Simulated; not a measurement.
Reactions of `[SiH3]C[SiH](Cl)Cl`.

Calculated with an electronic-structure code (gas phase, PBE0-D4/def2-TZVP geometries, no zero-point term in ΔE). CCSD(T)/CBS adds triple-zeta CCSD(T) − MP2 to the extrapolated MP2 energy (def2 sets, frozen cores). This one scheme is used for every species. DFT in def2-TZVPP. B3LYP here is the variant with VWN-RPA as its local correlation; programs differ in this. Open shells (•) are unrestricted, without spin–orbit coupling. Elements past krypton have def2 core potentials. For Br, Ge, I outer-core shells are correlated without core-valence functions, which leaves a few kJ/mol of doubt a bond. Scalar relativity is left out up to krypton. One conformer a species, not always the lowest.

```tsv
reaction	CCSD(T)/CBS(def2) (kcal/mol)
`[SiH3]C[SiH](Cl)Cl` + `O[SiH](O)Br` → `O[SiH](Br)O[SiH3]` + `C[SiH](Cl)Cl`	-24.3
`[SiH3]C[SiH](Cl)Cl` → `C[SiH](Cl)Cl` + `[SiH2]`	?
`[SiH3]C[SiH](Cl)Cl` + HI → `Cl[SiH](Cl)I` + `C[SiH3]`	-15.5
`[SiH3]C[SiH](Cl)Cl` + `C=C[SiH2]N` → `C=C[SiH2]N[SiH](Cl)Cl` + `C[SiH3]`	-15.5
`[SiH3]C[SiH](Cl)Cl` + `[NH2][GeH2][Cl]` → `[Cl][GeH2][NH][SiH](Cl)Cl` + `C[SiH3]`	-13.7
`[SiH3]C[SiH](Cl)Cl` + `O[SiH3]` → `[SiH3]O[SiH](Cl)Cl` + `C[SiH3]`	?
`[SiH3]C[SiH](Cl)Cl` + `O=CO` → `O=COC[SiH3]` + `Cl[SiH2]Cl`	29.1
`[SiH3]C[SiH](Cl)Cl` → `[CH2][SiH3]`• + `Cl[SiH]Cl`•	96.4
`[SiH3]C[SiH](Cl)Cl` + H₂ → `C[SiH](Cl)Cl` + SiH₄	-4.1
`[SiH3]C[SiH](Cl)Cl` + NH₃ → `NC[SiH](Cl)Cl` + SiH₄	?
```

Question: Fill in the missing values. (Estimate.)

Answer: The calculation gave: `[SiH3]C[SiH](Cl)Cl` → `C[SiH](Cl)Cl` + `[SiH2]`: +57.1 kcal/mol; `[SiH3]C[SiH](Cl)Cl` + `O[SiH3]` → `[SiH3]O[SiH](Cl)Cl` + `C[SiH3]`: -26.9 kcal/mol; `[SiH3]C[SiH](Cl)Cl` + NH₃ → `NC[SiH](Cl)Cl` + SiH₄: +24.2 kcal/mol.

Largest T1 diagnostic: 0.016, for `O=CO`.

Wall times of runs on species here (2 to 14 atoms): PBE0-D4/def2-TZVPP single point (23 runs), 0.05 to 6.5 s each on 2 to 4 threads, plus one NVIDIA H100 GPU for 2 of the runs; PBE0-D4/def2-TZVP vibrational analysis (19 runs), 0.15 s to 5.3 min each on 2 to 4 threads. They ran on various AMD EPYC and Arm Neoverse processors (where recorded). Some hosts and some GPUs were shared, and the program was a development build.
